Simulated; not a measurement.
The numbers below are computed, except where a source is named.
Np XXXII, configuration [Kr] 4d9.75 4f14 5s2 5f0.25 (fractional occupations, a model configuration).

Code: a radial shooting solver on a logarithmic mesh with Libxc functionals. Model: Dirac Kohn-Sham, PBEsol, spin-unpolarised, spherical densities, point nucleus; open shells are shared between the two j in proportion to 2j + 1.

Energy parts (hartree):
total: -28431.2363
kinetic: 35187.7803
electron-nucleus: -71578.4988
Hartree: 8405.1942
exchange-correlation: -445.7120

Orbitals (lengths in bohr, moments of r in powers of bohr; r(max) is where P^2 peaks):
[
 {"orbital": "1s1/2", "occ.": "2", "eigenvalue (hartree)": "-4403.973", "<1/r>": "125.5", "r(max)": "0.007953"},
 {"orbital": "2s1/2", "occ.": "2", "eigenvalue (hartree)": "-853.2550", "<1/r>": "31.79", "r(max)": "0.04771"},
 {"orbital": "2p1/2", "occ.": "2", "eigenvalue (hartree)": "-824.2185", "<1/r>": "31.66", "r(max)": "0.03396"},
 {"orbital": "2p3/2", "occ.": "4", "eigenvalue (hartree)": "-675.6029", "<1/r>": "23.08", "r(max)": "0.04302"},
 {"orbital": "3s1/2", "occ.": "2", "eigenvalue (hartree)": "-240.4268", "<1/r>": "11.56", "r(max)": "0.1346"},
 {"orbital": "3p1/2", "occ.": "2", "eigenvalue (hartree)": "-227.2855", "<1/r>": "11.45", "r(max)": "0.1246"},
 {"orbital": "3p3/2", "occ.": "4", "eigenvalue (hartree)": "-192.8213", "<1/r>": "9.177", "r(max)": "0.1425"},
 {"orbital": "3d3/2", "occ.": "4", "eigenvalue (hartree)": "-172.2253", "<1/r>": "9.084", "r(max)": "0.1094"},
 {"orbital": "3d5/2", "occ.": "6", "eigenvalue (hartree)": "-165.2572", "<1/r>": "8.631", "r(max)": "0.1142"},
 {"orbital": "4s1/2", "occ.": "2", "eigenvalue (hartree)": "-84.93039", "<1/r>": "4.999", "r(max)": "0.2984"},
 {"orbital": "4p1/2", "occ.": "2", "eigenvalue (hartree)": "-78.97831", "<1/r>": "4.888", "r(max)": "0.2941"},
 {"orbital": "4p3/2", "occ.": "4", "eigenvalue (hartree)": "-69.72406", "<1/r>": "4.114", "r(max)": "0.3281"},
 {"orbital": "4d3/2", "occ.": "3.9", "eigenvalue (hartree)": "-60.29543", "<1/r>": "3.949", "r(max)": "0.3148"},
 {"orbital": "4d5/2", "occ.": "5.85", "eigenvalue (hartree)": "-58.56703", "<1/r>": "3.793", "r(max)": "0.3244"},
 {"orbital": "4f5/2", "occ.": "6", "eigenvalue (hartree)": "-46.18917", "<1/r>": "3.559", "r(max)": "0.2728"},
 {"orbital": "4f7/2", "occ.": "8", "eigenvalue (hartree)": "-45.71777", "<1/r>": "3.502", "r(max)": "0.2769"},
 {"orbital": "5s1/2", "occ.": "2", "eigenvalue (hartree)": "-40.54885", "<1/r>": "2.459", "r(max)": "0.5916"},
 {"orbital": "5f5/2", "occ.": "0.107143", "eigenvalue (hartree)": "-25.57813", "<1/r>": "1.772", "r(max)": "0.7225"},
 {"orbital": "5f7/2", "occ.": "0.142857", "eigenvalue (hartree)": "-25.42904", "<1/r>": "1.756", "r(max)": "0.7287"}
]

The highest occupied level is 5f7/2 at -691.96 eV. The density falls to 0.001 e/bohr^3 at r = 1.39 bohr.

Run time: the run behind this took 0.19 s (wall time) on one thread of Arm Neoverse N1. The host was shared with other jobs, which can slow a run.
